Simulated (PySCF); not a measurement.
Ga(H)3(SH2) (GaH5S), SMILES S.[GaH3] (of its parts, which are bonded in the computed structure), neutral, multiplicity 1. Geometry: B3LYP-D3(BJ)/def2-TZVP.

Computed with B3LYP-D3(BJ)/def2-TZVP run with PySCF 2.14.0.

Harmonic wavenumbers (cm⁻¹): 106, 157, 286, 315, 492, 539, 716, 749, 750, 1210, 1922, 1927, 1934, 2677, 2690. Rotational constants (GHz): 46.34, 2.938, 2.932; symmetry number 1.

Problem. Work out the zero-point energy and the ideal-gas rigid-rotor harmonic-oscillator thermochemistry at 298.15 K and 1 atm.

Solution. ZPE = ½ Σ hcν = ½ × 16470 cm⁻¹ = 23.54 kcal/mol. H − E(el) = 27.76 kcal/mol. Entropy in cal/(mol K): translation 39.91, rotation 24.20, vibration 10.86, total 74.97. G − E(el) = 5.40 kcal/mol. Cp = 20.08 cal/(mol K). Modes under 150 cm⁻¹ make the vibrational entropy uncertain.
